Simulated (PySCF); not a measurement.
Isomers of C4H16N2Si2, mass 148.085 u with the commonest isotopes. Method used: PBE0/pcSseg-1 in PySCF (dipole) on a GFN2-xTB geometry, gas phase. One conformer each, none proved a minimum here; rigid rotors.

Problem. Order these by rotational constant A, smallest first.
A. `[CH3:1][N:2]([CH3:3])[SiH:4]([SiH3:5])[N:6]([CH3:7])[CH3:8]` with C1–N2–Si4–Si5 171°, N2–Si4–N6–C7 -161°
B. `[CH3:1][CH2:2][NH:3][SiH2:4][C@H:5]([CH3:6])[NH:7][SiH3:8]` with C1–C2–N3–Si4 83°, C2–N3–Si4–C5 177°, N3–Si4–C5–C6 66°, Si4–C5–N7–Si8 -95°
C. `[CH3:1][C:2]([CH3:3])([CH3:4])[NH:5][SiH2:6][SiH2:7][NH2:8]` with C2–N5–Si6–Si7 -169°, N5–Si6–Si7–N8 -159°, Si6–Si7–N8–H -46° and 177°
D. `[CH3:1][N:2]([CH3:3])[Si@@H:4]([CH3:5])[N:6]([CH3:7])[SiH3:8]` with C1–N2–Si4–C5 -169°, N2–Si4–N6–C7 -57°

Solution. A (1414 MHz), D (2100 MHz), B (2463 MHz), C (3201 MHz).

Problem. Order these by rotational constant B, smallest first.
A. `[CH3:1][CH2:2][NH:3][SiH2:4][C@H:5]([CH3:6])[NH:7][SiH3:8]` with C1–C2–N3–Si4 83°, C2–N3–Si4–C5 177°, N3–Si4–C5–C6 66°, Si4–C5–N7–Si8 -95°
B. `[CH3:1][N:2]([CH3:3])[SiH:4]([SiH3:5])[N:6]([CH3:7])[CH3:8]` with C1–N2–Si4–Si5 171°, N2–Si4–N6–C7 -161°
C. `[CH3:1][C:2]([CH3:3])([CH3:4])[NH:5][SiH2:6][SiH2:7][NH2:8]` with C2–N5–Si6–Si7 -169°, N5–Si6–Si7–N8 -159°, Si6–Si7–N8–H -46° and 177°
D. `[CH3:1][N:2]([CH3:3])[Si@@H:4]([CH3:5])[N:6]([CH3:7])[SiH3:8]` with C1–N2–Si4–C5 -169°, N2–Si4–N6–C7 -57°

Solution. C (573.1 MHz), A (617.8 MHz), D (896.6 MHz), B (1233 MHz).

Problem. Order these by radius of gyration √(Σ m r²/M), smallest first.
A. `[CH3:1][CH2:2][NH:3][SiH2:4][C@H:5]([CH3:6])[NH:7][SiH3:8]` with C1–C2–N3–Si4 83°, C2–N3–Si4–C5 177°, N3–Si4–C5–C6 66°, Si4–C5–N7–Si8 -95°
B. `[CH3:1][N:2]([CH3:3])[Si@@H:4]([CH3:5])[N:6]([CH3:7])[SiH3:8]` with C1–N2–Si4–C5 -169°, N2–Si4–N6–C7 -57°
C. `[CH3:1][N:2]([CH3:3])[SiH:4]([SiH3:5])[N:6]([CH3:7])[CH3:8]` with C1–N2–Si4–Si5 171°, N2–Si4–N6–C7 -161°

Solution. C (2.184 Å), B (2.220 Å), A (2.555 Å).

```csv
SMILES,point group,Ia (u·Å²),Ib (u·Å²),Ic (u·Å²),κ,μa (D),μb (D),μc (D)
CCN[SiH2][C@H](C)N[SiH3],C1,205.20,818.00,909.86,-0.93,1.67,0.52,0.81
CC(C)(C)N[SiH2][SiH2]N,C1,157.87,881.77,914.90,-0.98,0.05,0.23,0.75
CN(C)[Si@@H](C)N(C)[SiH3],C1,240.66,563.63,655.36,-0.81,0.98,0.01,0.64
CN(C)[SiH]([SiH3])N(C)C,C1,357.50,409.85,645.32,0.43,0.04,0.97,0.25
```

Timing: 4 timed runs behind this (PBE0/pcSseg-1 NMR shielding; inputs of 24 atoms) took 84 s to 2.6 min of wall time each, on one thread of Arm Neoverse N1 or Intel Xeon at 2.5 GHz. The hosts were shared, so the times are rough.
